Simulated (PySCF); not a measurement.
PySCF input file for Ti(F)4 anion (F4Ti), SMILES [F][Ti]([F])([F])[F] (connectivity only; charge and spin as stated), charge -1, multiplicity 2, PBE0/def2-SVPD. Coordinates come from a B3LYP-D3(BJ)/def2-SVPD optimisation. The multiplicity is an assumed one; other spin states were not compared. The isomer is the one that the SMILES or the coordinates give; other isomers of the formula were not compared.

```python
import numpy as np
from pyscf import gto, scf, dft, lo
from pyscf.data import radii
from pyscf.prop.polarizability import uks as pol

mol = gto.M(
    atom='''
    Ti    0.00000000    0.00000000    0.00000000
    F     1.16368281    1.16368282   -0.87948115
    F     1.16368281   -1.16368282    0.87948115
    F    -1.16368281   -1.16368280   -0.87948116
    F    -1.16368281    1.16368280    0.87948116
    ''',
    basis='def2-SVPD',
    charge=-1,
    spin=1,
    max_memory=1600,
    verbose=4,
)
mf = dft.UKS(mol, xc='pbe0').density_fit(auxbasis='def2-universal-jkfit')
mf.grids.level = 3
mf.conv_tol = 1e-10
mf.max_cycle = 100
mf.kernel()
fine, coarse = mf.grids, dft.Grids(mol).set(level=1).build(with_non0tab=True)
for _ in range(3):  # follow internal instabilities
    mf.grids = coarse
    mo, _, stable, _ = mf.stability(return_status=True, nroots=4)
    mf.grids = fine
    if stable:
        break
    mf.kernel(mf.make_rdm1(mo, mf.mo_occ))
mf.analyze()

# [left out here: the lines that compute and print the populations, bond orders and multipoles]
```

Program output:

```
PySCF version 2.14.0

[INPUT] verbose = 4
[INPUT] num. atoms = 5
[INPUT] num. electrons = 59
[INPUT] charge = -1
[INPUT] spin (= nelec alpha-beta = 2S) = 1
[INPUT] symmetry False subgroup None
[INPUT] Mole.unit = angstrom
[INPUT] Symbol           X                Y                Z      unit          X                Y                Z       unit  Magmom
[INPUT]  1 Ti     0.000000000000   0.000000000000   0.000000000000 AA    0.000000000000   0.000000000000   0.000000000000 Bohr   0.0
[INPUT]  2 F      1.163682810000   1.163682820000  -0.879481150000 AA    2.199041806764   2.199041825662  -1.661978505218 Bohr   0.0
[INPUT]  3 F      1.163682810000  -1.163682820000   0.879481150000 AA    2.199041806764  -2.199041825662   1.661978505218 Bohr   0.0
[INPUT]  4 F     -1.163682810000  -1.163682800000  -0.879481160000 AA   -2.199041806764  -2.199041787867  -1.661978524115 Bohr   0.0
[INPUT]  5 F     -1.163682810000   1.163682800000   0.879481160000 AA   -2.199041806764   2.199041787867   1.661978524115 Bohr   0.0

nuclear repulsion = 309.424702541139
number of shells = 48
number of NR pGTOs = 208
number of NR cGTOs = 126
basis = def2-SVPD
ecp = {}


******** <class 'pyscf.df.df_jk.DFUKS'> ********
method = DFUKS
initial guess = minao
damping factor = 0
level_shift factor = 0
DIIS = <class 'pyscf.scf.diis.CDIIS'>
diis_start_cycle = 1
diis_space = 8
diis_damp = 0
SCF conv_tol = 1e-10
SCF conv_tol_grad = None
SCF max_cycles = 100
direct_scf = False
number electrons alpha = 30  beta = 29
XC library pyscf.dft.libxc version 7.1.2
    S. Lehtola, C. Steigemann, M. J. T. Oliveira, and M. A. L. Marques,  SoftwareX 7, 1–5 (2018)
XC functionals = pbe0
    C. Adamo and V. Barone,  J. Chem. Phys. 110, 6158 (1999)
    M. Ernzerhof and G. E. Scuseria,  J. Chem. Phys. 110, 5029 (1999)
radial grids:
    Treutler-Ahlrichs [JCP 102, 346 (1995); DOI:10.1063/1.469408] (M4) radial grids

becke partition: Becke, JCP 88, 2547 (1988); DOI:10.1063/1.454033
pruning grids: <function nwchem_prune>
grids dens level: 3
symmetrized grids: False
atomic radii adjust function: <function treutler_atomic_radii_adjust>
small_rho_cutoff = 0
Set gradient conv threshold to 1e-05
tot grids = 77952
******** <class 'pyscf.df.df.DF'> ********
auxbasis = def2-universal-jkfit
init E= -1247.57034251153
  alpha nocc = 30  HOMO = -0.128367464245426  LUMO = -0.116494921885812
  beta  nocc = 29  HOMO = -0.534226741898213  LUMO = -0.128367464245426

WARN: HOMO -0.128367464245426 >= LUMO -0.128367464245426

cycle= 1 E= -1247.95297111371  delta_E= -0.383  |g|= 0.863  |ddm|= 1.95
  alpha nocc = 30  HOMO = -0.0341555655399732  LUMO = 0.0682355406457944
  beta  nocc = 29  HOMO = -0.0556164139827544  LUMO = 0.049828525233742
  HOMO = -0.03415556554  LUMO = 0.0498285252337  gap/eV = 2.28532
cycle= 2 E= -1245.0366073078  delta_E= 2.92  |g|= 3.22  |ddm|= 1.89
  alpha nocc = 30  HOMO = 0.063069126190018  LUMO = 0.189308018850936
  beta  nocc = 29  HOMO = -0.149388046786581  LUMO = 0.148313880492287
  HOMO = 0.06306912619  LUMO = 0.148313880492  gap/eV = 2.31963
cycle= 3 E= -1248.1953556951  delta_E= -3.16  |g|= 0.326  |ddm|= 1.43
  alpha nocc = 30  HOMO = -0.0446586953971071  LUMO = 0.131666062256695
  beta  nocc = 29  HOMO = -0.213504092703495  LUMO = 0.113028518414203
  HOMO = -0.0446586953971  LUMO = 0.113028518414  gap/eV = 4.29089
cycle= 4 E= -1248.22839474743  delta_E= -0.033  |g|= 0.115  |ddm|= 0.388
  alpha nocc = 30  HOMO = -0.0149008679944456  LUMO = 0.155935102815123
  beta  nocc = 29  HOMO = -0.205689194887374  LUMO = 0.138535671890129
  HOMO = -0.0149008679944  LUMO = 0.13853567189  gap/eV = 4.17522
cycle= 5 E= -1248.23530646611  delta_E= -0.00691  |g|= 0.00888  |ddm|= 0.0909
  alpha nocc = 30  HOMO = -0.0163729080693509  LUMO = 0.159197099847711
  beta  nocc = 29  HOMO = -0.205541497821959  LUMO = 0.138232321998117
  HOMO = -0.0163729080694  LUMO = 0.138232321998  gap/eV = 4.20702
cycle= 6 E= -1248.23544893839  delta_E= -0.000142  |g|= 0.00221  |ddm|= 0.0435
  alpha nocc = 30  HOMO = -0.0168816616060625  LUMO = 0.159267614896165
  beta  nocc = 29  HOMO = -0.205401034443306  LUMO = 0.138193098904448
  HOMO = -0.0168816616061  LUMO = 0.138193098904  gap/eV = 4.21980
cycle= 7 E= -1248.23545652683  delta_E= -7.59e-06  |g|= 0.000576  |ddm|= 0.011
  alpha nocc = 30  HOMO = -0.0168077918068024  LUMO = 0.159332427581414
  beta  nocc = 29  HOMO = -0.205338100104992  LUMO = 0.13820368718901
  HOMO = -0.0168077918068  LUMO = 0.138203687189  gap/eV = 4.21808
cycle= 8 E= -1248.23545689464  delta_E= -3.68e-07  |g|= 0.000111  |ddm|= 0.00285
  alpha nocc = 30  HOMO = -0.0167713482470901  LUMO = 0.159379584196072
  beta  nocc = 29  HOMO = -0.205328093876528  LUMO = 0.138211293252588
  HOMO = -0.0167713482471  LUMO = 0.138211293253  gap/eV = 4.21729
cycle= 9 E= -1248.23545690159  delta_E= -6.95e-09  |g|= 1e-05  |ddm|= 0.000177
  alpha nocc = 30  HOMO = -0.0167750934824999  LUMO = 0.159376002173205
  beta  nocc = 29  HOMO = -0.205332225208345  LUMO = 0.138210566687695
[...]
spin_pop of  3 F 3dxy      0.00003
spin_pop of  3 F 3dyz     -0.00000
spin_pop of  3 F 3dz^2    -0.00000
spin_pop of  3 F 3dxz     -0.00000
spin_pop of  3 F 3dx2-y2    0.00000
spin_pop of  3 F 4dxy      0.00006
spin_pop of  3 F 4dyz      0.00002
spin_pop of  3 F 4dz^2     0.00004
spin_pop of  3 F 4dxz      0.00002
spin_pop of  3 F 4dx2-y2    0.00002
spin_pop of  4 F 1s        0.00000
spin_pop of  4 F 2s        0.00004
spin_pop of  4 F 3s        0.00004
spin_pop of  4 F 4s        0.00002
spin_pop of  4 F 2px      -0.00372
spin_pop of  4 F 2py      -0.00372
spin_pop of  4 F 2pz       0.01321
spin_pop of  4 F 3px       0.00004
spin_pop of  4 F 3py       0.00004
spin_pop of  4 F 3pz       0.00032
spin_pop of  4 F 4px       0.00000
spin_pop of  4 F 4py       0.00000
spin_pop of  4 F 4pz       0.00005
spin_pop of  4 F 3dxy      0.00003
spin_pop of  4 F 3dyz     -0.00000
spin_pop of  4 F 3dz^2    -0.00000
spin_pop of  4 F 3dxz     -0.00000
spin_pop of  4 F 3dx2-y2    0.00000
spin_pop of  4 F 4dxy      0.00006
spin_pop of  4 F 4dyz      0.00002
spin_pop of  4 F 4dz^2     0.00004
spin_pop of  4 F 4dxz      0.00002
spin_pop of  4 F 4dx2-y2    0.00002
 ** Mulliken Spin Density (per atom)  **
spin density of  0 Ti =      0.97408
spin density of  1 F =      0.00648
spin density of  2 F =      0.00648
spin density of  3 F =      0.00648
spin density of  4 F =      0.00648
 ** Mulliken pop alpha/beta on meta-lowdin orthogonal AOs **
 ** Mulliken pop       alpha | beta **
pop of  0 Ti 1s        1.00000 | 1.00000
pop of  0 Ti 2s        0.99998 | 0.99998
pop of  0 Ti 3s        0.99997 | 0.99983
pop of  0 Ti 4s        0.13575 | 0.10693
pop of  0 Ti 5s        0.00084 | 0.00070
pop of  0 Ti 2px       0.99999 | 0.99999
pop of  0 Ti 2py       0.99999 | 0.99999
pop of  0 Ti 2pz       0.99999 | 0.99999
pop of  0 Ti 3px       0.99967 | 0.99972
pop of  0 Ti 3py       0.99967 | 0.99972
pop of  0 Ti 3pz       0.99982 | 0.99972
pop of  0 Ti 4px       0.00194 | 0.00181
pop of  0 Ti 4py       0.00194 | 0.00181
pop of  0 Ti 4pz       0.00251 | 0.00221
pop of  0 Ti 5px       0.00030 | 0.00029
pop of  0 Ti 5py       0.00030 | 0.00029
pop of  0 Ti 5pz       0.00024 | 0.00019
pop of  0 Ti 3dxy      0.19249 | 0.17958
pop of  0 Ti 3dyz      0.13930 | 0.13126
pop of  0 Ti 3dz^2     0.97393 | 0.07403
pop of  0 Ti 3dxz      0.13930 | 0.13126
pop of  0 Ti 3dx2-y2    0.11878 | 0.10784
pop of  0 Ti 4dxy      0.00076 | 0.00069
pop of  0 Ti 4dyz      0.00067 | 0.00065
pop of  0 Ti 4dz^2     0.00505 | 0.00061
pop of  0 Ti 4dxz      0.00067 | 0.00065
pop of  0 Ti 4dx2-y2    0.00046 | 0.00055
pop of  0 Ti 4f-3      0.00078 | 0.00076
pop of  0 Ti 4f-2      0.00074 | 0.00071
pop of  0 Ti 4f-1      0.00052 | 0.00050
pop of  0 Ti 4f+0      0.00044 | 0.00048
pop of  0 Ti 4f+1      0.00052 | 0.00050
pop of  0 Ti 4f+2      0.00060 | 0.00059
pop of  0 Ti 4f+3      0.00078 | 0.00076
pop of  1 F 1s        0.99999 | 0.99999
pop of  1 F 2s        0.96173 | 0.96169
pop of  1 F 3s        0.00140 | 0.00136
pop of  1 F 4s        0.00021 | 0.00020
pop of  1 F 2px       0.93966 | 0.94338
pop of  1 F 2py       0.93966 | 0.94338
pop of  1 F 2pz       0.96652 | 0.95331
pop of  1 F 3px       0.00243 | 0.00239
pop of  1 F 3py       0.00243 | 0.00239
pop of  1 F 3pz       0.00310 | 0.00278
pop of  1 F 4px       0.00014 | 0.00014
pop of  1 F 4py       0.00014 | 0.00014
pop of  1 F 4pz       0.00017 | 0.00012
pop of  1 F 3dxy      0.00040 | 0.00037
pop of  1 F 3dyz      0.00027 | 0.00028
pop of  1 F 3dz^2     0.00020 | 0.00020
pop of  1 F 3dxz      0.00027 | 0.00028
pop of  1 F 3dx2-y2    0.00027 | 0.00027
pop of  1 F 4dxy      0.00029 | 0.00023
pop of  1 F 4dyz      0.00023 | 0.00021
pop of  1 F 4dz^2     0.00026 | 0.00022
pop of  1 F 4dxz      0.00023 | 0.00021
pop of  1 F 4dx2-y2    0.00030 | 0.00029
pop of  2 F 1s        0.99999 | 0.99999
pop of  2 F 2s        0.96173 | 0.96169
pop of  2 F 3s        0.00140 | 0.00136
pop of  2 F 4s        0.00021 | 0.00020
pop of  2 F 2px       0.93966 | 0.94338
pop of  2 F 2py       0.93966 | 0.94338
pop of  2 F 2pz       0.96652 | 0.95331
pop of  2 F 3px       0.00243 | 0.00239
pop of  2 F 3py       0.00243 | 0.00239
pop of  2 F 3pz       0.00310 | 0.00278
pop of  2 F 4px       0.00014 | 0.00014
pop of  2 F 4py       0.00014 | 0.00014
pop of  2 F 4pz       0.00017 | 0.00012
pop of  2 F 3dxy      0.00040 | 0.00037
pop of  2 F 3dyz      0.00027 | 0.00028
pop of  2 F 3dz^2     0.00020 | 0.00020
pop of  2 F 3dxz      0.00027 | 0.00028
pop of  2 F 3dx2-y2    0.00027 | 0.00027
pop of  2 F 4dxy      0.00029 | 0.00023
pop of  2 F 4dyz      0.00023 | 0.00021
pop of  2 F 4dz^2     0.00026 | 0.00022
pop of  2 F 4dxz      0.00023 | 0.00021
pop of  2 F 4dx2-y2    0.00030 | 0.00029
pop of  3 F 1s        0.99999 | 0.99999
pop of  3 F 2s        0.96173 | 0.96169
pop of  3 F 3s        0.00140 | 0.00136
pop of  3 F 4s        0.00021 | 0.00020
pop of  3 F 2px       0.93966 | 0.94338
pop of  3 F 2py       0.93966 | 0.94338
pop of  3 F 2pz       0.96652 | 0.95331
pop of  3 F 3px       0.00243 | 0.00239
pop of  3 F 3py       0.00243 | 0.00239
pop of  3 F 3pz       0.00310 | 0.00278
pop of  3 F 4px       0.00014 | 0.00014
pop of  3 F 4py       0.00014 | 0.00014
pop of  3 F 4pz       0.00017 | 0.00012
pop of  3 F 3dxy      0.00040 | 0.00037
pop of  3 F 3dyz      0.00027 | 0.00028
pop of  3 F 3dz^2     0.00020 | 0.00020
pop of  3 F 3dxz      0.00027 | 0.00028
pop of  3 F 3dx2-y2    0.00027 | 0.00027
pop of  3 F 4dxy      0.00029 | 0.00023
pop of  3 F 4dyz      0.00023 | 0.00021
pop of  3 F 4dz^2     0.00026 | 0.00022
pop of  3 F 4dxz      0.00023 | 0.00021
pop of  3 F 4dx2-y2    0.00030 | 0.00029
pop of  4 F 1s        0.99999 | 0.99999
pop of  4 F 2s        0.96173 | 0.96169
pop of  4 F 3s        0.00140 | 0.00136
pop of  4 F 4s        0.00021 | 0.00020
pop of  4 F 2px       0.93966 | 0.94338
pop of  4 F 2py       0.93966 | 0.94338
pop of  4 F 2pz       0.96652 | 0.95331
pop of  4 F 3px       0.00243 | 0.00239
pop of  4 F 3py       0.00243 | 0.00239
pop of  4 F 3pz       0.00310 | 0.00278
pop of  4 F 4px       0.00014 | 0.00014
pop of  4 F 4py       0.00014 | 0.00014
pop of  4 F 4pz       0.00017 | 0.00012
pop of  4 F 3dxy      0.00040 | 0.00037
pop of  4 F 3dyz      0.00027 | 0.00028
pop of  4 F 3dz^2     0.00020 | 0.00020
pop of  4 F 3dxz      0.00027 | 0.00028
pop of  4 F 3dx2-y2    0.00027 | 0.00027
pop of  4 F 4dxy      0.00029 | 0.00023
pop of  4 F 4dyz      0.00023 | 0.00021
pop of  4 F 4dz^2     0.00026 | 0.00022
pop of  4 F 4dxz      0.00023 | 0.00021
pop of  4 F 4dx2-y2    0.00030 | 0.00029
In total            30.00000 | 29.00000
 [note: PySCF takes these on meta-Lowdin orbitals]
 ** Mulliken atomic charges   ( Nelec_alpha | Nelec_beta ) **
charge of  0Ti =      1.53672  (    10.71868      9.74460 )
charge of  1F =     -0.63418  (     4.82033      4.81385 )
charge of  2F =     -0.63418  (     4.82033      4.81385 )
charge of  3F =     -0.63418  (     4.82033      4.81385 )
charge of  4F =     -0.63418  (     4.82033      4.81385 )

WARN: System has nonzero charge -1; the dipole moment is origin-dependent.
Location of origin: [0. 0. 0.]

Dipole moment(X, Y, Z, Debye):  0.00000,  0.00000,  0.00000
Mulliken charges [ 1.9269 -0.7317 -0.7317 -0.7317 -0.7317] spin [ 1.0066 -0.0017 -0.0017 -0.0017 -0.0017]
lowdin charges [ 1.501  -0.6253 -0.6253 -0.6253 -0.6253] spin [0.9174 0.0207 0.0207 0.0207 0.0207]
meta_lowdin charges [ 1.5367 -0.6342 -0.6342 -0.6342 -0.6342] spin [0.9741 0.0065 0.0065 0.0065 0.0065]
bond order Ti1-F2: Mayer 0.472, Wiberg (Lowdin) 1.287
bond order Ti1-F3: Mayer 0.472, Wiberg (Lowdin) 1.287
bond order Ti1-F4: Mayer 0.472, Wiberg (Lowdin) 1.287
bond order Ti1-F5: Mayer 0.472, Wiberg (Lowdin) 1.287
dipole / D [0. 0. 0.] traceless quadrupole (Buckingham) / D A [[-2.851  -0.     -0.    ]
 [-0.     -2.851  -0.    ]
 [-0.     -0.      5.7019]]
ESP charges [ 1.2241 -0.556  -0.556  -0.556  -0.556 ]
Isotropic polarizability 38.0380307953
Polarizability anisotropy 1.27449668939
```

The calculation finished and met its thresholds.

Cost: about 80 core-seconds (a rough figure).
